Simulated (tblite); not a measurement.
Compound: CH₃ClNO₄S₂ (charge -1).
Numbering: `[CH3:1][S:2](=[O:3])(=[O:4])[N-:5][S:6](=[O:7])(=[O:8])[Cl:9]` (hydrogens: H10, H11, H12 on C1)

Computed geometry: GFN2-xTB, gas phase.

Question: List the bond lengths, angles and torsions at this level.

Answer: 
| bond | length (pm) |
| --- | --- |
| C1–S2 | 181.7 |
| S2=O3, S2=O4 | 144.3 |
| S2–N5 | 159.5 |
| N5–S6 | 156.8 |
| S6=O7, S6=O8 | 143.2 |
| S6–Cl9 | 202.0 |
| C1–H10, C1–H11, C1–H12 | 108.2 |

Bonds in one row agree within 1 pm and their mean is given. A selection of angles:
| angle | degrees |
| --- | --- |
| C1–S2–O3 | 106.5 |
| C1–S2–O4 | 107.3 |
| C1–S2–N5 | 104.6 |
| O3–S2–O4 | 116.5 |
| O3–S2–N5 | 111.0 |
| O4–S2–N5 | 110.1 |
| S2–N5–S6 | 106.2 |
| N5–S6–O7 | 117.9 |
| N5–S6–O8 | 115.5 |
| N5–S6–Cl9 | 96.0 |
| O7–S6–O8 | 118.1 |
| O7–S6–Cl9 | 101.6 |

Torsions: C1–S2–N5–S6 -85° (synclinal); S2–N5–S6–O7 -92° (anticlinal). The mirror-image conformer, all signs reversed, is as good.

Of the pairs four or more bonds apart, O8···H12 is among the closest relative to their van der Waals radii: 2.21 Å, 81 % of the sum of Bondi's values. S2 (sulfonyl sulfur) is distorted tetrahedral (angles from 104.6° to 116.5°). S6 (sulfonyl sulfur) has angles from 96.0° to 118.1°. The 2 N–S bonds span 1.568 Å (N5–S6, drawn single in one of several resonance forms) to 1.595 Å (S2–N5, drawn single in one of several resonance forms), a spread of 0.027 Å.

Point group: C1 (no symmetry element, even within 0.4 Å). Its GFN2-xTB frequencies are all real (lowest 69 cm⁻¹).
